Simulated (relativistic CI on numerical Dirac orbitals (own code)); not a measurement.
## Radial parameters of Bh40+

Computed by Dirac-Coulomb-Breit CI, orbitals from a KLI potential per configuration, model QED, unscaled Slater integrals (own radial code, finite nucleus).

Slater integrals F^k, G^k are unscaled and averaged over j, outside the closed core [Kr] 4d10; ζ comes from projecting the Hamiltonian with its Breit term on Σ l·s of the shell.

- 4f¹⁴5s²5p⁵: ζ(5p) = 1.0279e+06 cm⁻¹; <r>(5p) = 0.5104, <r^2>(5p) = 0.2924 (bohr units).
- 4f¹⁴5s²5p⁴5d: F^2(5p,5p) = 202820, ζ(5p) = 1.0293e+06, F^2(5p,5d) = 192790, G^1(5p,5d) = 237290, G^3(5p,5d) = 152110, ζ(5d) = 105150 cm⁻¹; <r>(5p) = 0.5102, <r^2>(5p) = 0.2922, <r>(5d) = 0.5493, <r^2>(5d) = 0.3397 (bohr units).
- 4f¹⁴5s²5p⁴5f: F^2(5p,5p) = 202790, ζ(5p) = 1.0305e+06, F^2(5p,5f) = 185100, G^2(5p,5f) = 171930, G^4(5p,5f) = 120980, ζ(5f) = 19730 cm⁻¹; <r>(5p) = 0.5103, <r^2>(5p) = 0.2923, <r>(5f) = 0.571, <r^2>(5f) = 0.3699 (bohr units).

Averages of the first 10 configurations, taken without configuration mixing, which lowers the lowest level and can move excited configurations by several eV; other configurations of the list can lie among them:

```tsv
Configuration	Parity	States	Average energy above the lowest level (eV)
4f¹⁴5s²5p⁵	odd	6	64.4
4f¹⁴5s5p⁶	even	2	303.3
4f¹⁴5s²5p⁴5d	even	150	301.2
4f¹⁴5s²5p⁴5f	odd	210	512.0
4f¹⁴5s5p⁵5d	odd	120	536.5
4f¹⁴5s²5p⁴5g	even	270	699.4
4f¹⁴5s5p⁵5f	even	168	747.8
4f¹⁴5s²5p³5d5f	even	2800	749.6
4f¹³5s²5p⁶	odd	14	588.4
4f¹⁴5s5p⁵5g	odd	216	935.2
```

The run behind this took 1.7 s (wall time) on one thread of Arm Neoverse N1. The host was shared with other jobs, which can slow a run.
